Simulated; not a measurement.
```yaml
crystal:
  periodic: [false, false, false]
  atoms:
    - {symbol: Cu, position_ang: [-1.413146, 0.407000, 0.474396]}
    - {symbol: Se, position_ang: [0.326704, -1.224364, -1.786987]}
    - {symbol: Se, position_ang: [-0.176887, 1.906407, 1.640409]}
    - {symbol: Se, position_ang: [1.419510, -1.279441, 0.311320]}
    - {symbol: Se, position_ang: [-1.972676, -0.830333, -1.340011]}
    - {symbol: Se, position_ang: [1.816495, 1.020731, 0.700863]}
basis:
  gaussian: {orbitals: def2-TZVP, initial_orbitals: start.molden}
magnetization: {spin_polarized: true, initial_magnetization: 1}
hamiltonian: {xc: pbe0, dispersion: d4}
scf: {omitted_lower_state_checks: [starts]}
output: {orbitals: {seedname: orbitals}}
```

The file start.molden holds the orbitals of an earlier run on this structure, at another level or in another basis.

```sh
$ dft run in.yaml --threads 4 --pin off --events-out ev --progress --plain --max-ram 4787MiB
```

Question: Does this run fit into the memory that it is given?

Answer: No. It has 285 basis functions, and the program plans for 6 GiB where 5 GiB are given.

The PBE0-D4/def2-TZVP single point behind this (6 atoms in its input) lasted 2.2 s of wall time on 4 threads of Arm Neoverse V2. The host was shared with other jobs. The program was a development build.
